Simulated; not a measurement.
Program: an electronic-structure code. Geometries: PBE0-D4/def2-TZVP. ΔE: electronic, gas phase. CBS: MP2 limit from def2 TZ/QZ plus the TZ coupled-cluster correction, frozen cores. DFT in def2-TZVPP. Each species was taken in one conformer, which may not be the lowest.

Consider the redistribution: `[AlH2][S]BS` + `BC[SiH2]O` → `O[SiH2]CBS` + `B[S][AlH2]`.

```json
{"level": "r2SCAN-D4", "ΔE (eV)": "-0.22"}
{"level": "PBE0", "ΔE (eV)": "-0.22"}
{"level": "SCS-MP2/def2-TZVPP", "ΔE (eV)": "-0.24"}
{"level": "CCSD(T)/def2-TZVPP", "ΔE (eV)": "-0.24"}
```

Task: What does CCSD(T)/CBS give? (Estimate.)

Result: Computed: -0.23 eV. The listed levels differ from it by 0.01, 0.01, -0.01, -0.01 eV.

Largest T1 diagnostic among the species: 0.014.

CCSD(T)/CBS has its own doubt, a few kJ/mol and more with outer-core shells, so smaller differences from it don't rank the levels.

Wall times of runs on species here: PBE0-D4/def2-TZVP vibrational analysis (3 runs), 59 s to 2.4 min each. They ran on 2 threads of AMD EPYC 7B13 or Arm Neoverse V1. Shared hosts; development build.
